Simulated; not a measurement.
Consider the ligand exchange at a B–C bond: `OBCS[SiH3]` + `C=C(N)S` → `C=C(N)SBO` + `CS[SiH3]`.

Program: an electronic-structure code. Geometries: PBE0-D4/def2-TZVP. ΔE: electronic, gas phase. CCSD(T)/CBS is the MP2 limit (def2-TZVPP, def2-QZVPP) plus CCSD(T) − MP2 in def2-TZVPP, frozen cores. DFT in def2-TZVPP. Each species was taken in one conformer, which may not be the lowest.

```json
{"level": "ωB97X-V", "ΔE (kJ/mol)": "-86.1"}
{"level": "HF/def2-QZVPP", "ΔE (kJ/mol)": "-72.7"}
```

Question: What does CCSD(T)/CBS give? (Best estimate.)

Answer: Computed: -87.6 kJ/mol. The listed levels differ from it by 1.5, 14.9 kJ/mol.

Largest T1 diagnostic among the species: 0.013.

The D4 term adds −4.6 kJ/mol with B3LYP and −2.3 kJ/mol with PBE0; it sums over pairs of atoms, weighted by their polarisabilities, and B3LYP, whose exchange is more repulsive, gets the larger term. In def2-TZVPP, CCSD(T) changes the Hartree–Fock value by −14.5 kJ/mol (the triples alone add −4.2 kJ/mol) and MP2 changes it by −17.5 kJ/mol.

B3LYP here is the variant with VWN-RPA as its local correlation; programs differ in this.

CCSD(T)/CBS has its own doubt, a few kJ/mol and more with outer-core shells, so smaller differences from it don't rank the levels.

Wall-clock times of runs on species here (9 to 12 atoms): PBE0-D4/def2-TZVPP single point (4 runs), 1.2 to 4.9 s each; PBE0-D4/def2-TZVP vibrational analysis (3 runs), 39 s to 5.4 min each. They ran on 2 to 4 threads of various Arm Neoverse and Intel Xeon processors. The hosts were shared, so the times are rough. The program was a development build.
